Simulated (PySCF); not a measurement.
Level of theory: ωB97X-D3(BJ)/def2-TZVP // B3LYP-D3(BJ)/def2-SVP (PySCF 2.14.0). All species are isolated molecules in the gas phase. One relaxed conformer stands for a flexible species; it need not be the lowest. 

Reference species: [In(CH3)3(O(CH3)2)] (neutral, multiplicity 1).

* **HOMO**: -8.86 eV
* **HOMO–LUMO gap**: 10.73 eV

Changed species: [In(CH3)3(CO)] (adduct with CO; the reference has adduct with O(CH3)2).

Question: What does the change do to the HOMO and HOMO–LUMO gap?

Answer: the HOMO decreases by 0.33 eV, to -9.19 eV; the HOMO–LUMO gap falls by 0.77 eV, to 9.96 eV.
